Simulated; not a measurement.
Reactions of `[SiH3][SnH2][Cl]`.

Calculated with an electronic-structure code (gas phase, PBE0-D4/def2-TZVP geometries, no zero-point term in ΔE). CBS: MP2 limit from def2 TZ/QZ plus the TZ coupled-cluster correction, frozen cores. This one scheme is used for every species. Functionals use def2-TZVPP. def2 core potentials past Kr. For In, Se, Sn outer-core shells are correlated without core-valence functions, which leaves a few kJ/mol of doubt a bond. Scalar relativity is left out up to krypton. Each species was taken in one conformer, which may not be the lowest.

```tsv
reaction	ωB97M-V (kJ/mol)	CCSD(T)/CBS(def2) (kJ/mol)
`[SiH3][SnH2][Cl]` + `O[SiH](O)S` → `O[SiH](O)S[SiH3]` + `[Cl][SnH3]`	-36	-31
`[SiH3][SnH2][Cl]` + `[OH][Al]([F])[SH]` → `[F][Al]([SH])[O][SiH3]` + `[Cl][SnH3]`	-80	-76
`[SiH3][SnH2][Cl]` + `NC(N)=O` → `NC(=O)N[SiH3]` + `[Cl][SnH3]`	-25	-20
`[SiH3][SnH2][Cl]` + HCl → `[Cl][SnH2][Cl]` + SiH₄	-63	-61
`[SiH3][SnH2][Cl]` + `O[SiH2][SeH]` → `O[SiH2][Se][SiH3]` + `[Cl][SnH3]`	-37	-34
`[SiH3][SnH2][Cl]` + `C=C[O][InH2]` → `C=[CH][SnH2][Cl]` + `[SiH3][O][InH2]`	-108	-117
`[SiH3][SnH2][Cl]` + `Cl[SiH](Cl)Cl` → `[Cl][SnH2][Si](Cl)(Cl)Cl` + SiH₄	7	7
`[SiH3][SnH2][Cl]` + `O[SiH3]` → `[SiH3][O][SnH2][Cl]` + SiH₄	-13	-15
`[SiH3][SnH2][Cl]` + `C[Se][SiH3]` → `[SiH3]C[Se][SiH3]` + `[Cl][SnH3]`	32	36
`[SiH3][SnH2][Cl]` + `NCS` → `[SH][SnH2][Cl]` + `NC[SiH3]`	-70	-68
```

Largest T1 diagnostic: 0.017, for `C=C[O][InH2]`.

Wall-clock times of runs on species here: PBE0-D4/def2-TZVP vibrational analysis (21 runs), 1.5 s to 4 min each. They ran on 2 to 4 threads of various AMD EPYC, Arm Neoverse and Intel Xeon processors (where recorded), plus one NVIDIA H100 GPU for one of the runs. Some shared hosts and GPUs; development build.
